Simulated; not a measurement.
## CH5FSSi: structure from calculated spectroscopic constants

These gas-phase data were calculated for one isomer of CH5FSSi at B3LYP-D3(BJ)/def2-SVP (harmonic, unscaled wavenumbers; equilibrium rotational constants with average atomic masses):

| Item | Value |
| --- | --- |
| rotational constants | 7.88, 2.665, 2.302 GHz |
| all wavenumbers above 1500 cm⁻¹ | 3164, 3155, 3050, 2272, 2244 |
| dipole moment | 1.71 D (PBE0/def2-TZVPD) |

Candidates:

(1) `C[Si@H](F)S`, a singlet
(2) `CS[SiH2]F`, a singlet

Q: Which candidate do the data belong to?

A: Candidate (2). No mode falls between 2500 and 2800 cm⁻¹, where the S–H stretch of (1) would stand.

The same quantities for all candidates:

```
     rotational constants (GHz)   wavenumbers above 1500 cm⁻¹  dipole (D)  E above the lowest, B3LYP-D3(BJ)/def2-SVP (kcal/mol)
(1)           5.862, 3.161, 2.3  3133, 3131, 3036, 2672, 2252        1.48                                                   0.0
(2)          7.88, 2.665, 2.302  3164, 3155, 3050, 2272, 2244        1.71                                                  15.3
```

Each candidate is one conformer. Programs: an electronic-structure code.

Time and hardware: 6 timed runs behind this (inputs of 9 atoms) needed 3.6 to 37 s of wall time each (median 9.8 s), on 2 threads of Intel Xeon 6975P-C (Granite Rapids). Launch command: `dft run input.yaml --threads 2 --pin off --max-ram 4350MiB --events-out events.jsonl --progress --plain --runs-dir runs`. The hosts were shared with other jobs. The program was a development build.
